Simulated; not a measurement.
The numbers below are computed, except where a source is named.
Exchange energies: the exact (Fock) value of the Kohn-Sham orbitals and density-functional approximations, in hartree. Species: Co4+ [Ar] 3d5; Ar14+ [He] 2s2; Ti4+ [Ar]; Ne [Ne]; H 1s1. Level of theory: non-relativistic Kohn-Sham, exchange-only LDA, spin-polarised, spherical densities, point nucleus (a radial shooting solver on a logarithmic mesh with Libxc functionals). Every spin shell is full or empty, so the densities are truly spherical. Functionals are evaluated on that one density, not self-consistently.

functional      Co4+     Ar14+      Ti4+        Ne          H
exact       -56.5179  -14.1098  -39.5934  -11.9739  -0.294561
LDA          -52.858   -12.350   -36.716   -10.937   -0.25324
B88          -56.538   -14.096   -39.591   -12.034   -0.29320
PBE          -56.245   -13.983   -39.378   -11.964   -0.28972
PBEsol       -54.876   -13.387   -38.311   -11.563   -0.27691
B86b         -56.549   -14.103   -39.610   -12.047   -0.29254
APBE         -56.783   -14.201   -39.793   -12.117   -0.29435
TPSS         -56.540   -14.189   -39.646   -12.073   -0.29521
revTPSS      -56.130   -14.157   -39.361   -12.005   -0.29512
SCAN         -56.665   -14.048   -39.712   -12.048   -0.29523
Tao-Mo       -56.243   -14.210   -39.476   -12.045   -0.29548

Cost: 5 timed runs behind this needed 0.09 to 0.2 s of wall time each (median 0.14 s), on one thread (processor not recorded).
